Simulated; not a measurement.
Born–Oppenheimer molecular dynamics of FH$_{7}$OSi$_{2}$ (11 atoms, charge 0, multiplicity 1). It starts at the highest image of a converged band, a first-order saddle point between two minima.

Level of theory: RKS BHLYP-D4/cc-pVDZ.

```json
{"ensemble": "NVE (velocity Verlet)", "time step": "0.5 fs", "steps asked": "200", "starting velocities drawn for": "100 K", "seed": "9215"}
```

Frames 5 fs apart, positions in Å, forces in eV/Å.

Velocities at 15 fs (Å/ps):

```
Si 0.49 0.71 -0.09
F -1.33 -3.10 2.15
H -7.09 -3.65 3.62
H 15.86 4.70 -4.14
Si 0.61 0.08 0.26
H -7.55 12.10 -5.59
O -0.77 0.51 -1.03
H 0.95 12.84 -10.72
H 0.45 -4.82 -9.54
H 6.06 -1.19 -3.43
H -2.21 8.22 0.80
```

```xyz
11
Properties=species:S:1:pos:R:3:forces:R:3 time_fs=15 energy_less_start_eV=0.039 T=67
Si -0.361 -0.309 -0.668 0.30 0.64 0.18
F 1.115 1.066 -0.658 -0.43 -0.54 -0.20
H 0.030 -0.707 -2.034 0.05 -0.03 -0.03
H -1.794 -0.803 -0.568 0.15 0.03 -0.06
Si 0.733 -0.958 1.281 0.17 0.09 0.21
H -0.101 1.873 -0.785 -0.55 -0.44 0.34
O -1.035 1.478 -0.590 0.96 0.13 0.23
H 0.567 0.183 2.224 0.01 0.03 -0.05
H 0.173 -2.146 1.978 -0.07 -0.10 -0.12
H 2.181 -1.178 1.037 -0.04 -0.01 -0.02
H -1.764 1.791 -1.103 -0.55 0.21 -0.47
11
Properties=species:S:1:pos:R:3:forces:R:3 time_fs=20 energy_less_start_eV=0.034 T=71
Si -0.356 -0.302 -0.668 1.34 0.64 0.10
F 1.106 1.046 -0.648 -0.45 -0.79 -0.19
H 0.008 -0.729 -2.031 0.15 0.01 -0.10
H -1.745 -0.788 -0.588 -0.65 -0.13 0.08
Si 0.737 -0.957 1.282 0.25 0.10 -0.13
H -0.176 1.897 -0.779 0.80 0.41 -0.01
O -1.038 1.483 -0.596 -1.57 0.13 -0.13
H 0.573 0.238 2.166 0.00 -0.22 0.07
H 0.168 -2.175 1.925 -0.02 0.08 0.06
H 2.191 -1.182 1.022 -0.20 0.02 0.06
H -1.781 1.825 -1.110 0.34 -0.26 0.20
11
Properties=species:S:1:pos:R:3:forces:R:3 time_fs=25 energy_less_start_eV=-0.006 T=106
Si -0.341 -0.291 -0.667 0.31 0.14 -0.21
F 1.091 1.018 -0.641 -0.36 -0.58 -0.21
H 0.018 -0.747 -2.043 0.05 0.13 0.21
H -1.801 -0.790 -0.594 0.43 0.22 0.02
Si 0.743 -0.955 1.283 -0.28 -0.11 -0.34
H -0.166 1.951 -0.750 -0.69 -0.48 0.16
O -1.053 1.492 -0.602 0.31 0.74 -0.07
H 0.579 0.250 2.128 -0.03 -0.08 0.31
H 0.157 -2.188 1.884 0.01 0.15 0.17
H 2.170 -1.183 1.018 0.27 -0.04 0.00
H -1.786 1.830 -1.117 -0.02 -0.09 -0.05
11
Properties=species:S:1:pos:R:3:forces:R:3 time_fs=30 energy_less_start_eV=-0.080 T=169
Si -0.322 -0.277 -0.667 0.35 0.06 0.06
F 1.071 0.981 -0.637 -0.26 -0.46 -0.17
H 0.042 -0.741 -2.021 0.06 -0.03 -0.11
H -1.783 -0.749 -0.594 0.33 0.13 0.01
Si 0.748 -0.954 1.281 0.00 -0.08 -0.24
H -0.227 1.961 -0.704 0.62 0.67 -0.28
O -1.069 1.508 -0.609 -0.75 -0.38 0.58
H 0.581 0.237 2.158 0.02 -0.13 0.18
H 0.146 -2.170 1.883 0.00 -0.01 0.22
H 2.192 -1.192 1.018 -0.07 0.01 0.08
H -1.794 1.819 -1.136 -0.29 0.22 -0.33
11
Properties=species:S:1:pos:R:3:forces:R:3 time_fs=35 energy_less_start_eV=-0.142 T=222
Si -0.299 -0.264 -0.667 1.05 0.10 -0.07
F 1.049 0.939 -0.635 0.07 -0.03 -0.17
H 0.079 -0.740 -2.017 -0.01 -0.11 -0.09
H -1.710 -0.683 -0.590 -0.64 -0.25 0.03
Si 0.751 -0.954 1.277 -0.01 -0.27 0.33
H -0.258 2.048 -0.703 -0.83 -0.32 -0.07
O -1.093 1.525 -0.610 -0.25 1.23 -0.44
H 0.587 0.193 2.228 0.07 -0.12 -0.09
H 0.139 -2.151 1.929 0.09 0.00 0.02
H 2.205 -1.198 1.036 -0.17 0.02 0.08
H -1.814 1.828 -1.190 0.63 -0.25 0.47
11
Properties=species:S:1:pos:R:3:forces:R:3 time_fs=40 energy_less_start_eV=-0.174 T=250
Si -0.270 -0.250 -0.668 -0.12 -0.76 -0.29
F 1.027 0.897 -0.635 0.51 0.53 -0.22
H 0.110 -0.762 -2.026 -0.18 -0.04 0.22
H -1.739 -0.660 -0.584 0.26 0.03 -0.07
Si 0.755 -0.957 1.276 -0.36 -0.60 0.77
H -0.376 2.133 -0.726 0.60 0.48 0.00
O -1.121 1.553 -0.612 -0.14 0.19 0.47
H 0.609 0.130 2.283 0.03 0.22 -0.11
H 0.151 -2.133 1.979 0.08 -0.07 -0.17
H 2.191 -1.202 1.069 0.25 -0.05 -0.06
H -1.796 1.820 -1.213 -0.93 0.07 -0.54
11
Properties=species:S:1:pos:R:3:forces:R:3 time_fs=45 energy_less_start_eV=-0.171 T=248
Si -0.241 -0.242 -0.671 -1.13 -1.31 0.08
F 1.012 0.862 -0.638 1.13 1.35 -0.31
H 0.104 -0.797 -2.000 -0.03 -0.13 -0.11
H -1.728 -0.634 -0.590 0.41 0.16 -0.04
Si 0.756 -0.964 1.282 0.17 -0.62 0.85
H -0.455 2.255 -0.742 -0.32 -0.32 0.09
O -1.153 1.591 -0.615 -0.46 1.13 -0.81
H 0.638 0.111 2.310 -0.01 0.22 -0.19
H 0.178 -2.135 1.994 -0.05 -0.22 -0.12
H 2.216 -1.215 1.090 -0.12 0.02 -0.07
H -1.861 1.788 -1.255 0.43 -0.27 0.63
11
Properties=species:S:1:pos:R:3:forces:R:3 time_fs=50 energy_less_start_eV=-0.203 T=275
Si -0.220 -0.245 -0.673 -0.38 -1.48 0.09
F 1.011 0.844 -0.644 1.22 1.72 -0.41
H 0.090 -0.860 -1.991 0.10 -0.04 -0.05
H -1.649 -0.577 -0.606 -0.71 0.00 0.06
Si 0.759 -0.977 1.294 0.24 -0.60 0.73
H -0.558 2.357 -0.748 -0.17 0.00 -0.17
O -1.189 1.641 -0.624 0.16 0.15 0.17
H 0.663 0.138 2.294 -0.07 -0.02 -0.19
H 0.198 -2.180 1.980 -0.04 0.00 -0.07
H 2.221 -1.226 1.095 -0.16 0.02 -0.05
H -1.920 1.719 -1.232 -0.19 0.24 -0.11
11
Properties=species:S:1:pos:R:3:forces:R:3 time_fs=55 energy_less_start_eV=-0.291 T=350
Si -0.203 -0.261 -0.675 -0.58 -1.38 0.05
F 1.025 0.847 -0.656 0.59 1.30 -0.46
H 0.095 -0.930 -1.989 0.04 0.14 0.23
H -1.690 -0.513 -0.610 0.08 0.10 0.00
Si 0.763 -0.995 1.312 -0.17 -0.54 0.18
H -0.687 2.463 -0.792 0.16 0.32 -0.22
O -1.226 1.693 -0.632 -0.03 -0.23 0.20
H 0.672 0.167 2.238 -0.12 -0.03 0.10
H 0.206 -2.227 1.952 -0.05 0.15 0.07
H 2.200 -1.234 1.087 0.25 -0.05 -0.07
H -1.989 1.702 -1.204 -0.18 0.22 -0.08
11
Properties=species:S:1:pos:R:3:forces:R:3 time_fs=60 energy_less_start_eV=-0.333 T=387
Si -0.192 -0.288 -0.676 -0.19 -0.36 0.54
F 1.045 0.865 -0.674 -0.42 0.37 -0.41
H 0.114 -0.977 -1.947 0.07 -0.07 -0.15
H -1.721 -0.431 -0.612 0.65 0.00 -0.03
Si 0.766 -1.017 1.332 0.16 -0.18 -0.40
H -0.820 2.586 -0.873 -0.19 -0.77 0.25
O -1.262 1.747 -0.640 -0.36 1.16 -0.85
H 0.654 0.184 2.202 -0.07 -0.14 0.21
H 0.203 -2.244 1.942 -0.10 0.01 0.24
H 2.218 -1.251 1.066 -0.12 -0.01 0.08
H -2.076 1.729 -1.173 0.57 -0.02 0.53
11
Properties=species:S:1:pos:R:3:forces:R:3 time_fs=65 energy_less_start_eV=-0.371 T=420
Si -0.180 -0.318 -0.672 1.85 0.35 0.37
F 1.061 0.889 -0.697 -1.26 -0.47 -0.30
H 0.148 -1.034 -1.929 0.02 -0.06 -0.04
H -1.636 -0.350 -0.621 -0.52 -0.12 0.00
Si 0.770 -1.041 1.349 -0.06 -0.05 -0.37
H -0.940 2.639 -0.925 0.58 0.76 -0.16
O -1.300 1.811 -0.654 0.37 -0.14 0.46
H 0.619 0.169 2.212 0.03 -0.22 0.13
H 0.180 -2.255 1.982 0.02 0.10 0.10
H 2.216 -1.272 1.063 -0.10 -0.02 0.17
H -2.133 1.752 -1.088 -0.94 -0.13 -0.36
11
Properties=species:S:1:pos:R:3:forces:R:3 time_fs=70 energy_less_start_eV=-0.428 T=468
Si -0.154 -0.346 -0.666 1.68 0.64 -0.02
F 1.061 0.906 -0.724 -1.58 -0.95 -0.20
H 0.185 -1.102 -1.917 -0.08 0.10 0.25
H -1.633 -0.296 -0.631 0.02 -0.15 -0.01
Si 0.773 -1.066 1.363 -0.50 -0.09 -0.07
H -0.996 2.733 -0.977 -0.37 -0.58 0.15
O -1.339 1.880 -0.668 -0.55 0.66 -0.44
H 0.592 0.110 2.252 0.10 0.02 0.09
H 0.161 -2.245 2.045 0.07 0.03 -0.11
H 2.201 -1.299 1.097 0.28 -0.08 0.10
H -2.247 1.770 -1.008 0.94 0.41 0.25
```

Of the whole run (100 fs, mean temperature of the second half 584 K): The conserved energy stayed within 0.055 meV per atom of its start (net change 0.0063 meV per atom), so the integration is sound. The kinetic energy rose, since the run started high on the potential surface and went downhill. It ends in pieces (FH5Si2 + H2O), so much of that is their flight and rotation, not heat. A run of 0.1 ps of so small a system gives no equilibrium averages. The orbitals stay closed-shell, which can raise the energy where a bond breaks towards radicals; this wasn't checked here.

Time of the run: 3.7 min on 2 threads of AMD EPYC 9R45 96-Core Processor (Zen 5), on a shared host, peak memory 0.23 GiB.
